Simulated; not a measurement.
Task: Md2+, configuration [Rn] 5f13 (the NIST ground configuration). Method: scalar-relativistic Kohn-Sham, SCAN, spin-unpolarised, spherical densities, finite nucleus; meta-GGA in the generalised Kohn-Sham scheme; Fermi nuclear charge, rms radius 5.89 fm (estimated from 0.836 A^(1/3) + 0.57 fm); computed with a radial shooting solver on a logarithmic mesh with Libxc functionals. Some entries of the table are withheld. Estimate them.

| orbital | occ. | eigenvalue (hartree) | r(max) (bohr) |
|---|---|---|---|
| 1s | 2 | -5379.111 | 0.006773 |
| 2s | 2 | -1045.636 | 0.04151 |
| 2p | 6 | -836.4078 | 0.03659 |
| 3s | 2 | -272.6231 | 0.1183 |
| 3p | 6 | -215.5843 | 0.1235 |
| 3d | 10 | -172.9589 | 0.1017 |
| 4s | 2 | -73.74871 | 0.2626 |
| 4p | 6 | -55.14746 | 0.2851 |
| 4d | 10 | -38.82521 | 0.2877 |
| 4f | 14 | (1) | 0.2461 |
| 5s | 2 | (2) | 0.5334 |
| 5p | 6 | -11.45221 | 0.5988 |
| 5d | 10 | -5.82569 | 0.6652 |
| 6s | 2 | -2.80580 | (3) |
| 6p | 6 | -1.48795 | 1.377 |
| 5f | 13 | -0.75063 | (4) |

Result: 
(1) 4f eigenvalue (hartree): -22.47433
(2) 5s eigenvalue (hartree): -17.41057
(3) 6s r(max) (bohr): 1.123
(4) 5f r(max) (bohr): 0.8052

Time and hardware: the run behind this took 0.23 s on one thread (processor not recorded).
